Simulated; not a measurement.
Reactions of BFGeH4O (`B[O][GeH2][F]`).

Isolated molecules relaxed with PBE0-D4/def2-TZVP; ΔE leaves out vibrations. CCSD(T)/CBS is the MP2 limit (def2-TZVPP, def2-QZVPP) plus CCSD(T) − MP2 in def2-TZVPP, frozen cores. This one scheme is used for every species, atoms too. DFT in def2-TZVPP. No spin–orbit coupling; open shells (•) take unrestricted orbitals. Spin–orbit coupling would lower the free atoms: a little for B, F, O; clearly for Ge. Elements past krypton have def2 core potentials. Bonds to Ge, I are less sure, by a few kJ/mol each and by 10 to 20 or more in all where they break to atoms, as the def2 sets lack core-valence functions. Scalar relativity is left out up to krypton. Each species was taken in one conformer, which may not be the lowest.

| reaction | ωB97X-V (eV) | PBE-D4 (eV) | CCSD(T)/CBS(def2) (eV) |
| --- | --- | --- | --- |
| `B[O][GeH2][F]` → `[F][GeH2]`• + `B[O]`• | 4.05 | 3.59 | 4.26 |
| `B[O][GeH2][F]` + `C[SiH](S)Cl` → `BS[SiH](C)Cl` + `[OH][GeH2][F]` | 0.50 | 0.38 | 0.47 |
| `B[O][GeH2][F]` → B• + F• + Ge• + 4 H• + O• | 29.04 | 29.09 | 28.97 |
| `B[O][GeH2][F]` + H₂S → `[F][GeH2][SH]` + `BO` | -0.15 | -0.28 | -0.15 |
| `B[O][GeH2][F]` + `CS[SiH2]O` → `BO[SiH2]SC` + `[OH][GeH2][F]` | 0.04 | 0.04 | 0.04 |
| `B[O][GeH2][F]` + HI → `[F][GeH2][I]` + `BO` | -0.46 | -0.58 | -0.48 |

Largest T1 diagnostic: 0.040, for `B[O]`•, so its coupled-cluster energy is less sure.

Wall times of runs on species here (2 to 12 atoms): PBE-D4/def2-TZVPP single point (13 runs), 0.2 to 4.7 s each; wB97X-V/def2-TZVPP single point (13 runs), 0.45 to 14 s each; PBE0-D4/def2-TZVP relaxation (13 runs), 0.6 to 66 s each; PBE0-D4/def2-TZVP vibrational analysis (12 runs), 2.9 s to 3 min each. They ran on 2 to 4 threads of various AMD EPYC and Arm Neoverse processors (where recorded). Some hosts were shared, and the program was a development build.
